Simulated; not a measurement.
Reactions of `CCCCC`.

Program: an electronic-structure code. Geometries: PBE0-D4/def2-TZVP. ΔE: electronic, gas phase. CCSD(T)/CBS is the MP2 limit (def2-TZVPP, def2-QZVPP) plus CCSD(T) − MP2 in def2-TZVPP, frozen cores. This one scheme is used for every species. def2 core potentials past Kr. For In outer-core shells are correlated without core-valence functions, which leaves a few kJ/mol of doubt a bond. Each species was taken in one conformer, which may not be the lowest.

**Question.** Order these by ΔE at CCSD(T)/CBS, lowest first. (Estimate.)
A. `CCCCC` + `[OH][In]([SH])[SH]` → `C[O][In]([SH])[SH]` + `CCCC`
B. `CCCCC` + `F[SiH2][SiH3]` → `CC[SiH](F)[SiH3]` + `CCC`
C. `CCCCC` + `CC(C)(C)C` → `CCCCCC(C)(C)C` + CH₄
D. `CCCCC` + `OB(F)F` → `CCOB(F)F` + `CCC`

**Answer.** B (-40.6 kJ/mol), C (-4.2 kJ/mol), D (+39.4 kJ/mol), A (+59.5 kJ/mol).

Largest T1 diagnostic: 0.015, for `C[O][In]([SH])[SH]`.

Wall times of runs on species here: PBE0-D4/def2-TZVP vibrational analysis (9 runs), 1.7 s to 4.4 min each. They ran on 2 to 4 threads of various Arm Neoverse and Intel Xeon processors (where recorded). Some shared hosts; development build.
